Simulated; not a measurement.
Two members of one family (Series SiHMe2X), computed with an electronic-structure code in the gas phase. Binding counts from free atoms in the multiplicity of their measured ground term, without zero-point energy. A dash marks a value that wasn't run or was left out as unsound. The structures are stationary points that may keep the symmetry of their start.

First: SiHMe2(NiPr2) (singlet, charge 0, r2SCAN-D4/def2-SVP geometry).

```tsv
atom	x (Å)	y (Å)	z (Å)
Si1	1.0259	-0.6236	-1.1441
H2	0.2880	-1.5558	-2.0526
C3	1.7689	0.7700	-2.1710
H4	0.9871	1.3006	-2.7375
H5	2.5102	0.3838	-2.8910
H6	2.2834	1.5090	-1.5344
C7	2.4233	-1.5697	-0.3057
H8	2.0316	-2.4326	0.2565
H9	2.9761	-0.9300	0.4024
H10	3.1502	-1.9447	-1.0463
N11	-0.1233	-0.0154	0.0220
C12	0.3654	0.9223	1.0369
C13	-0.2801	2.3078	0.9218
C14	0.2595	0.3614	2.4598
C15	-1.5452	-0.3763	0.0627
C16	-2.2939	0.0721	-1.1971
C17	-1.7578	-1.8675	0.3435
H18	1.4460	1.0612	0.8332
H19	-1.3633	2.2648	1.1257
H20	0.1623	3.0130	1.6444
H21	-0.1415	2.7161	-0.0922
H22	-0.7920	0.2045	2.7519
H23	0.7807	-0.6060	2.5339
H24	0.7046	1.0547	3.1936
H25	-1.9890	0.1759	0.9118
H26	-1.9110	-0.4550	-2.0878
H27	-2.1627	1.1536	-1.3611
H28	-3.3729	-0.1412	-1.1197
H29	-2.8303	-2.1069	0.4447
H30	-1.3537	-2.4825	-0.4776
H31	-1.2466	-2.1635	1.2732
```

```json
{"level": "PBE-D4/def2-SVP", "HOMO (eV)": "-4.50", "LUMO (eV)": "0.56", "gap (eV)": "5.06", "vertical IE (eV)": "–", "vertical triplet (eV)": "–", "binding per atom (eV)": "4.12"}
{"level": "PBE-D4/def2-TZVP", "HOMO (eV)": "-4.64", "LUMO (eV)": "0.08", "gap (eV)": "4.72", "vertical IE (eV)": "7.36", "vertical triplet (eV)": "5.24", "binding per atom (eV)": "4.09"}
{"level": "r2SCAN-D4/def2-TZVP", "HOMO (eV)": "-4.87", "LUMO (eV)": "0.72", "gap (eV)": "5.58", "vertical IE (eV)": "–", "vertical triplet (eV)": "5.55", "binding per atom (eV)": "4.03"}
{"level": "PBE0-D4/def2-SVP", "HOMO (eV)": "-5.84", "LUMO (eV)": "1.40", "gap (eV)": "7.24", "vertical IE (eV)": "–", "vertical triplet (eV)": "–", "binding per atom (eV)": "4.08"}
{"level": "PBE0-D4/def2-TZVP", "HOMO (eV)": "-5.92", "LUMO (eV)": "0.86", "gap (eV)": "6.79", "vertical IE (eV)": "7.49", "vertical triplet (eV)": "5.70", "binding per atom (eV)": "4.05"}
```

Second: SiHMe2(N(SiMe3)2) (singlet, charge 0, r2SCAN-D4/def2-SVP geometry).

Cartesian coordinates in Å:
```
Si 0.870 1.652 -0.626
H 2.045 1.989 0.235
C 1.483 1.432 -2.391
H 1.948 2.358 -2.767
H 0.668 1.163 -3.082
H 2.237 0.629 -2.439
C -0.276 3.143 -0.523
H -1.032 3.173 -1.320
H 0.331 4.061 -0.605
H -0.798 3.174 0.447
N 0.187 0.154 0.008
Si 1.021 -0.648 1.357
C 0.741 -2.514 1.339
C 2.892 -0.443 1.263
C 0.411 0.066 2.988
Si -1.323 -0.522 -0.625
C -2.236 0.703 -1.729
C -2.517 -0.922 0.778
C -0.997 -2.049 -1.677
H 1.228 -2.974 0.463
H -0.311 -2.832 1.348
H 1.219 -2.938 2.239
H 3.273 -0.644 0.248
H 3.360 -1.176 1.941
H 3.238 0.557 1.561
H -0.670 -0.100 3.123
H 0.933 -0.384 3.849
H 0.587 1.154 3.021
H -2.617 1.569 -1.166
H -3.110 0.181 -2.155
H -1.640 1.078 -2.577
H -2.771 -0.004 1.333
H -3.454 -1.334 0.369
H -2.126 -1.651 1.503
H -1.934 -2.413 -2.132
H -0.560 -2.880 -1.103
H -0.300 -1.805 -2.496
```

**Question.** Estimate the same table for the second.

**Answer.** 
| level | HOMO (eV) | LUMO (eV) | gap (eV) | vertical IE (eV) | vertical triplet (eV) | binding per atom (eV) |
| --- | --- | --- | --- | --- | --- | --- |
| PBE-D4/def2-SVP | -5.36 | 0.42 | 5.78 | – | – | 4.03 |
| PBE-D4/def2-TZVP | -5.55 | -0.09 | 5.46 | 7.90 | 5.73 | 4.03 |
| r2SCAN-D4/def2-TZVP | -5.82 | 0.52 | 6.34 | – | 6.16 | 3.99 |
| PBE0-D4/def2-SVP | -6.69 | 1.22 | 7.91 | – | – | 4.01 |
| PBE0-D4/def2-TZVP | -6.82 | 0.67 | 7.49 | 8.25 | 6.32 | 4.00 |

Wall-clock times with 31 to 37 atoms in the input: PBE-D4/def2-SVP single point (2 runs), 1.9 to 14 s each on 2 to 4 threads, plus one NVIDIA H100 GPU for one of the runs; PBE0-D4/def2-SVP single point (2 runs), 1.9 to 23 s each on 2 to 4 threads, plus one NVIDIA H100 GPU for one of the runs; PBE-D4/def2-TZVP single point (6 runs), 3.5 to 64 s each on 2 to 4 threads, plus one NVIDIA H100 GPU for 3 of the runs; r2SCAN-D4/def2-TZVP single point (4 runs), 2.9 s to 1.7 min each on 2 to 4 threads, plus one NVIDIA H100 GPU for 2 of the runs; PBE0-D4/def2-TZVP single point (6 runs), 3.3 s to 2.5 min each on 2 to 4 threads, plus one NVIDIA H100 GPU for 3 of the runs; r2SCAN-D4/def2-SVP relaxation (2 runs), 17 to 64 s each on 2 to 4 threads, plus one NVIDIA H100 GPU for one of the runs. They ran on 2 to 4 threads of AMD EPYC 7R13 or Intel Xeon at 2.5 GHz, plus one NVIDIA H100 GPU for 11 of the runs. Launch command of the longest: `dft run in.yaml --threads 4 --pin off --events-out ev --progress --plain --max-ram 6963MiB`. Each time covers all that its run computed. The hosts and some GPUs were shared, and the program was a development build.
